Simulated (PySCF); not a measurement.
**Computed structure and properties of Nd(Cp)(CH3)2**

System: Nd(Cp)(CH3)2 (singlet in the valence; each metal's 4f electrons, 3 of them, lie in its core potential, out of spins and levels); start: template (Cs). Method: PySCF 2.14.0, RKS PBE0, Nd lcecp-1-SVP with ECP49, C def2-SVP, H def2-SVP; non-relativistic Hamiltonian with scalar-relativistic core potentials where named; density fitting; no spin-orbit coupling.

Input of the relaxation:

```python
mol = gto.M(atom='''
Nd     0.00000     0.00000    -0.42753
C      0.00000     1.21000     1.92167
C     -1.15080     0.37390     1.92167
C     -0.71120    -0.97890     1.92167
C      0.71120    -0.97890     1.92167
C      1.15080     0.37390     1.92167
H      0.00000     2.30000     1.97167
H     -2.18740     0.71070     1.97167
H     -1.35190    -1.86070     1.97167
H      1.35190    -1.86070     1.97167
H      2.18740     0.71070     1.97167
C      1.87200     0.00000    -2.10013
H      1.80060     0.89000    -2.72533
H      2.82760     0.00000    -1.57583
H      1.80060    -0.89000    -2.72533
C     -1.87200     0.00000    -2.10013
H     -1.80060    -0.89000    -2.72533
H     -2.82760     0.00000    -1.57583
H     -1.80060     0.89000    -2.72533''',
    basis={'Nd': 'lcecp-1-SVP', 'C': 'def2-SVP', 'H': 'def2-SVP'},
    ecp={'Nd': 'lcecp-1-SVP'},
    charge=0, spin=0)
mf = dft.RKS(mol, xc='PBE0')
mf.grids.atom_grid = (50, 194)  # f atoms: unpruned, at least (60, 302)
mf = mf.density_fit()  # fitting sets: Nd AutoAux, C def2-universal-JKFIT, H def2-universal-JKFIT
mf.conv_tol = 1e-08; mf.max_cycle = 55
mf.kernel(dm0)  # dm0: converged density of the start geometry
# quasi-Newton relaxation in Cartesian coordinates to a largest gradient under 0.00045 Eh/bohr, steps kept in the point group
```

Run from Python with OMP_NUM_THREADS=4; the lines above give its settings. Where DIIS fails, smearing, a level shift and second-order steps follow.
It took 3 min on 4 threads of Arm Neoverse V2, on a shared host, from the converged density of the start.

Course of the relaxation:

```csv
step,energy above end (eV),largest force component within the symmetry (eV/Å)
0,0.4079,3.238
1,0.2263,2.405
2,0.0886,1.049
3,0.0513,0.526
4,0.0232,0.099
5,0.0173,0.059
6,0.0148,0.049
7,0.0131,0.047
12,0.0019,0.043
13,0.0013,0.028
14,0.0006,0.037
15,0.0002,0.038
16,0.0001,0.028
17,0.0000,0.016
```
(The steps between are left out.)

Relaxed geometry (Cs):

```xyz
19

Nd    0.0000    0.0147   -0.6298
C     0.0000    1.2049    1.8574
C    -1.1494    0.3724    1.8761
C    -0.7115   -0.9692    1.8633
C     0.7115   -0.9692    1.8633
C     1.1494    0.3724    1.8761
H     0.0000    2.2960    1.9055
H    -2.1869    0.7079    1.8956
H    -1.3538   -1.8512    1.8949
H     1.3538   -1.8512    1.8949
H     2.1869    0.7079    1.8956
C     2.0616   -0.0029   -1.9737
H     2.1102    0.8854   -2.6388
H     3.0245   -0.0257   -1.4294
H     2.0809   -0.8746   -2.6617
C    -2.0616   -0.0029   -1.9737
H    -2.0809   -0.8746   -2.6617
H    -3.0245   -0.0257   -1.4294
H    -2.1102    0.8854   -2.6388
```

```tsv
contact	Å
Nd1–C2 (Cp)	2.757
Nd1–C12 (CH3)	2.461
Nd1–C16 (CH3)	2.461
```

On the finer grid (75, 302):

The HOMO is -5.72 eV and the LUMO is -1.68 eV. The dipole about the centre of mass is 0.79 D, the set of Mulliken populations of Nd1 outside the core potential is s 2.28, p 6.24, d 1.31, f 0.04 and the D3(BJ) dispersion energy (not in the energies) is -0.423 eV.

| atom | Mulliken (e) | Löwdin (e) | spin (e) |
| --- | --- | --- | --- |
| Nd1 | 1.13 | 0.67 | 0.00 |
| C2 | -0.18 | -0.08 | 0.00 |
| C3 | -0.07 | -0.06 | 0.00 |
| C4 | -0.13 | -0.07 | 0.00 |
| C5 | -0.13 | -0.07 | 0.00 |
| C6 | -0.07 | -0.06 | 0.00 |
| H7 | 0.05 | 0.05 | 0.00 |
| H8 | 0.05 | 0.05 | 0.00 |
| H9 | 0.05 | 0.05 | 0.00 |
| H10 | 0.05 | 0.05 | 0.00 |
| H11 | 0.05 | 0.05 | 0.00 |
| C12 | -0.57 | -0.41 | 0.00 |
| H13 | 0.06 | 0.04 | 0.00 |
| H14 | 0.06 | 0.04 | 0.00 |
| H15 | 0.06 | 0.04 | 0.00 |
| C16 | -0.57 | -0.41 | 0.00 |
| H17 | 0.06 | 0.04 | 0.00 |
| H18 | 0.06 | 0.04 | 0.00 |
| H19 | 0.06 | 0.04 | 0.00 |

The 4f levels lie in the core potential and are missing. Their spin isn't counted.

No frequency check is given here. The steps kept the symmetry Cs of the start, so a lower state may lie off it.

Taking off one Cp (charge -1, singlet; the rest: singlet) in vacuum, both parts rigid, costs 8.20 eV; the small basis without counterpoise inflates it. Most of it is the attraction of opposite charges; other ways to part are cheaper, and one spin state was tried for the rest.

Rigid scan of Cp along the line from its metal, all other atoms held (where the atom bridges, its other bond changes as well):

distance to the ring centre (Å), energy (eV) and a bar:
```
     2.21      0.656 ######
     2.31      0.260 ###
     2.41      0.058 #
     2.51      0.000 
     2.61      0.046 
     2.71      0.166 ##
     2.91      0.540 #####
     3.21      1.237 ############
     3.61      2.154 #####################
     4.11      3.102 ##############################
```

Taking off one CH3 (charge -1, singlet; the rest: singlet) in vacuum, both parts rigid, costs 8.87 eV; the small basis without counterpoise inflates it. Most of it is the attraction of opposite charges; other ways to part are cheaper, and one spin state was tried for the rest.

Rigid scan of CH3 along the line from its metal, all other atoms held (where the atom bridges, its other bond changes as well):

(distance to C12 (Å), energy (eV)): (2.16, 0.510), (2.26, 0.200), (2.36, 0.044), (2.46, 0.000), (2.56, 0.036), (2.66, 0.129), (2.86, 0.420), (3.16, 0.968), (3.56, 1.706), (4.06, 2.494)

One start shape was tried, so this needn't be the lowest isomer.

An lcecp potential fixes the number of 4f electrons, so in runs with it no electron can move into or out of that shell.
